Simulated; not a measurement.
Reactions of `CN=C[Se]C`.

Computed with an electronic-structure code on PBE0-D4/def2-TZVP structures; ΔE is electronic, products minus reactants. CCSD(T)/CBS is the MP2 limit (def2-TZVPP, def2-QZVPP) plus CCSD(T) − MP2 in def2-TZVPP, frozen cores. This one scheme is used for every species. Double bonds are as drawn, so ΔE can hold a change between cis and trans. Functionals use def2-TZVPP. B3LYP here is the variant with VWN-RPA as its local correlation; programs differ in this. Elements past krypton have def2 core potentials. For As, Br, In, Se outer-core shells are correlated without core-valence functions, which leaves a few kJ/mol of doubt a bond. Scalar relativity is left out up to krypton. Each species was taken in one conformer, which may not be the lowest.

| reaction | B3LYP-D4 (kJ/mol) |
| --- | --- |
| `C/N=C\[Se]C` + `[SiH3][SeH]` → `C[Se][Se][SiH3]` + `C=NC` | -34 |
| `C/N=C\[Se]C` + `[AsH3]` → `C[Se][AsH2]` + `C=NC` | -46 |
| `C/N=C\[Se]C` + H₂ → `C[SeH]` + `C=NC` | -28 |
| `C/N=C\[Se]C` + `[SiH3]S` → `C[Se][SiH2]S` + `C=NC` | -79 |
| `C/N=C\[Se]C` → `C=C([SeH])CN` | 14 |
| `C/N=C\[Se]C` + H–F → `C/N=C\F` + `C[SeH]` | 18 |
| `C/N=C\[Se]C` + `[Cl][InH2]` → `C[Se][InH][Cl]` + `C=NC` | -122 |
| `C/N=C\[Se]C` + `OB[SiH3]` → `C[Se]B[SiH3]` + `C/N=C/O` | 29 |
| `C/N=C\[Se]C` + `O[SiH](O)Br` → `CO[SiH](O)Br` + `C/N=C/[SeH]` | 56 |
| `C/N=C\[Se]C` + PH₃ → `C[Se]P` + `C=NC` | -30 |

Q: Give the CCSD(T)/CBS values in the same order. (Best estimate.)

A: The calculation gave: -31, -46, -30, -84, 5, 32, -130, 26, 65, -32 kJ/mol.

Largest T1 diagnostic: 0.014, for `OB[SiH3]`.

Wall times of runs on species here (2 to 12 atoms): PBE0-D4/def2-TZVPP single point (23 runs), 0.05 to 5.5 s each; PBE0-D4/def2-TZVP vibrational analysis (18 runs), 0.15 s to 3.3 min each. They ran on 2 to 4 threads of various AMD EPYC, Arm Neoverse and Intel Xeon processors (where recorded). Some hosts were shared, so the times are rough. The program was a development build.
